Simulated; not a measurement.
Values are calculated unless marked as measured or tabulated.
Neutral hassium inside a hard spherical wall (all orbitals vanish at R), configuration held at [Rn] 5f14 6d6 7s2 and not refilled when levels cross. Level of theory: scalar-relativistic Kohn-Sham, r2SCAN, spin-unpolarised, spherical densities, finite nucleus; meta-GGA in the generalised Kohn-Sham scheme; Fermi nuclear charge, rms radius 5.97 fm (estimated from 0.836 A^(1/3) + 0.57 fm) (a radial shooting solver on a logarithmic mesh with Libxc functionals). Eigenvalues in eV, with the zero of energy where the potential of the charges vanishes at infinity; a dash marks a level that is unbound or too diffuse for the functional's potential to be trusted. A positive occupied level is held by the wall or, in an anion where self-interaction has pushed it up, behind a barrier. The pressure on the wall is -dE/dV.

R (bohr)  E (hartree)  kinetic (hartree)    e(6p)    e(5f)   e(7s)   e(6d)  e(7p, empty)  e(7d, empty)  pressure (GPa)
free      -42530.5141          54628.409  -48.392  -43.776  -7.939  -5.269             -             -               0
15        -42530.5141          54628.409  -48.392  -43.776  -7.939  -5.269        -0.748         1.704        < 0.0001
12        -42530.5141          54628.409  -48.391  -43.775  -7.938  -5.268        -0.712         2.529        0.000147
8         -42530.5124          54628.428  -48.290  -43.671  -7.861  -5.180        -0.238         5.822          0.0898
3.5       -42529.2956          54634.586  -37.347  -31.514   6.156   5.779        25.151        54.317             377
2.5       -42523.1138          54661.234  -16.690   -7.890  51.742  32.778        92.739        146.56            5640
1.5       -42441.4909          54965.730   132.67   112.25  414.50  232.91        537.02        657.53          282000

Time and hardware: 7 timed runs behind this needed 0.15 to 0.17 s of wall time each (median 0.16 s), on one thread (processor not recorded).
